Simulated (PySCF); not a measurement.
# Telling isomers of C11H12 apart by NMR

Computed data (PySCF): geometry from GFN2-xTB, NMR shieldings at PBE0/pcSseg-1/GIAO. A single conformation, non-relativistic, isolated molecule, rapidly exchanging positions averaged.

Chemical shifts δ = σref − σ; 1H, 13C against TMS, all at this level. Where no couplings were computed, multiplicities follow the n + 1 count of equivalent neighbours, and m marks all less simple cases (inequivalent or close neighbours, rings, F or P nearby). Shifts are as computed. Against solution values, carbons near 30 ppm lie about +3 ppm off and those near 130 ppm about +5 ppm. Of 1211 compounds with measured shifts, 218 miss one by over three times the rms of a fit or turn the order of signals round; such compounds aren't used in these exercises.

(1) Tabulate the signals of `C#CC#C[C@@H]1C[C@@H]2CC[C@H]1C2`, `C=Cc1cccc2c1[C@@H](C)C2`, `C=C1C=CC=C(C2CC2)C=C1`, `C=CC1=CC=C(C)C(=C)C=C1` and their relative energies.

(2) What is the quickest way to tell C#CC#C[C@@H]1C[C@@H]2CC[C@H]1C2 from C=Cc1cccc2c1[C@@H](C)C2?

(3) What is the quickest way to tell C#CC#C[C@@H]1C[C@@H]2CC[C@H]1C2 from C=CC1=CC=C(C)C(=C)C=C1?

(4) What is the quickest way to tell C=Cc1cccc2c1[C@@H](C)C2 from C=CC1=CC=C(C)C(=C)C=C1?

## Answers

(1) 
```tsv
SMILES	carbon types	δC	δH	E rel. (kcal/mol)
C#CC#C[C@@H]1C[C@@H]2CC[C@H]1C2	3×C 4×CH 4×CH2	86.8, 74.8, 74.3, 71.2, 45.4, 41.8, 41.1, 40.8, 33.5, 32.2, 27.2	2.72 (m, 1H), 2.22 (m, 1H), 2.20 (m, 1H), 2.11 (m, 1H), 2.02 (m, 1H), 1.62 (m, 1H), 1.49 (m, 1H), 1.30 (m, 1H), 1.26 (m, 1H), 1.24 (m, 1H), 1.20 (s, 1H), 1.18 (m, 1H)	49.3
C=Cc1cccc2c1[C@@H](C)C2	3×C 5×CH 2×CH2 1×CH3	154.5, 149.3, 140.2, 136.3, 133.0, 127.7, 126.4, 119.5, 39.6, 38.0, 22.4	7.80 (d, 1H), 7.50 (m, 1H), 7.23 (d, 1H), 7.02 (m, 1H), 6.17 (m, 1H), 5.62 (m, 1H), 3.63 (m, 1H), 3.42 (m, 1H), 2.64 (m, 1H), 1.39 (d, 3H)	0.0
C=C1C=CC=C(C2CC2)C=C1	2×C 6×CH 3×CH2	157.0, 154.0, 147.7, 144.2, 138.5, 133.5, 126.3, 113.0, 20.5, 15.1	6.02 (d, 1H), 5.87 (d, 1H), 5.63 (d, 1H), 5.46 (m, 1H), 4.69 (d, 1H), 4.43 (m, 1H), 4.43 (m, 1H), 0.83 (m, 2H), 0.81 (m, 1H), 0.37 (m, 2H)	27.5
C=CC1=CC=C(C)C(=C)C=C1	3×C 5×CH 2×CH2 1×CH3	154.6, 149.8, 148.2, 146.2, 140.1, 139.6, 132.4, 131.1, 118.6, 118.1, 28.9	6.54 (d, 1H), 6.51 (m, 1H), 6.45 (d, 1H), 6.32 (d, 1H), 6.26 (d, 1H), 5.65 (m, 1H), 5.39 (m, 1H), 5.07 (m, 1H), 4.97 (m, 1H), 2.17 (s, 3H)	21.7
```

Energies are electronic energies at PBE0/pcSseg-1 on these geometries, without zero-point or thermal terms, each for the one conformer computed, which needn't be the lowest.

(2) Both give the same number of carbon signals, but DEPT or the intensities differ. The first has an alkyne carbon (C) at 74.8 ppm, the second a substituted aromatic carbon (C) at 154.5 ppm. Their most deshielded carbons lie at 86.8 and 154.5 ppm. In the proton spectra the most deshielded non-exchanging signals are 2.72 (m, 1H) and 7.80 (d, 1H).

(3) Both give the same number of carbon signals, but DEPT or the intensities differ. The first has an alkyne carbon (C) at 74.8 ppm, the second a fully substituted alkene carbon (C) at 154.6 ppm. Their most deshielded carbons lie at 86.8 and 154.6 ppm. In the proton spectra the most deshielded non-exchanging signals are 2.72 (m, 1H) and 6.54 (d, 1H).

(4) Both give the same number of carbon signals, with the same numbers of each carbon type, so the positions decide. The first has an sp3 CH on an aromatic ring at 39.6 ppm, the second an alkene CH at 148.2 ppm. Their most deshielded carbons lie at 154.5 and 154.6 ppm. In the proton spectra the most deshielded non-exchanging signals are 7.80 (d, 1H) and 6.54 (d, 1H).

Timing: 4 timed runs behind this (PBE0/pcSseg-1 NMR shielding; inputs of 23 atoms) took 42 s to 1.7 min of wall time each, on one thread of Arm Neoverse V2 (where recorded). Some hosts were shared with other jobs, which can slow a run.
